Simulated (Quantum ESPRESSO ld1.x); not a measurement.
The numbers below are computed, except where a source is named.
All-electron atom: Cf48+ in [Kr] 4d10 5s2 5p2 (not the ground configuration).

Level of theory: scalar-relativistic Kohn-Sham, LDA (Slater exchange, Perdew-Wang correlation), spin-polarised, spherical densities, point nucleus; open shells are filled with parallel spins first (ld1.x of Quantum ESPRESSO 7.5).

Energy parts (Ry):
| part | energy |
|---|---|
| total | -62681.948 |
| kinetic | 76820.798 |
| electron-nucleus | -152492.917 |
| Hartree | 13818.486 |
| exchange-correlation | -828.315 |

Orbitals (lengths in bohr, moments of r in powers of bohr):
orbital  occ.  eigenvalue (Ry)      <r>      <r^2>
1s up       1         -10146.6  0.01237  0.0002172
1s down     1         -10146.5  0.01237  0.0002172
2s up       1         -2083.19  0.05193   0.003220
2s down     1         -2083.13  0.05193   0.003220
2p up       3         -1719.18  0.04938   0.002995
2p down     3         -1719.11  0.04938   0.002995
3s up       1         -662.133   0.1335    0.02042
3s down     1         -662.068   0.1335    0.02042
3p up       3         -562.192   0.1390    0.02241
3p down     3         -562.122   0.1390    0.02240
3d up       5         -485.571   0.1266    0.01867
3d down     5         -485.506   0.1266    0.01867
4s up       1         -283.024   0.2737    0.08439
4s down     1         -282.912   0.2736    0.08435
4p up       3         -247.720   0.2919    0.09656
4p down     3         -247.596   0.2918    0.09646
4d up       5         -217.639   0.2926    0.09805
4d down     5         -217.507   0.2924    0.09791
4f up       0         -190.728   0.2694    0.08224
4f down     0         -190.608   0.2692    0.08210
5s up       1         -153.102   0.4853     0.2629
5s down     1         -152.611   0.4848     0.2624
5p up       2         -138.084   0.5178     0.3003
5p down     0         -137.562   0.5175     0.3001
5d up       0         -124.469   0.5345     0.3224
5d down     0         -123.950   0.5344     0.3224
6s up       0         -96.1306   0.7588     0.6416
6s down     0         -95.8152   0.7607     0.6445

The highest occupied level is 5p up at -1878.7 eV. The configuration is held as typed, so some empty levels lie below it. The density falls to 0.001 e/bohr^3 at r = 1.13 bohr. Summed over all electrons, <r^2> = 3.240 bohr^2, which gives a Langevin (diamagnetic) susceptibility term of -2.57 x 10^-6 cm^3/mol. Spin moment in Bohr magnetons: 2.

Time and hardware: the run behind this took 0.91 s on one thread (processor not recorded).
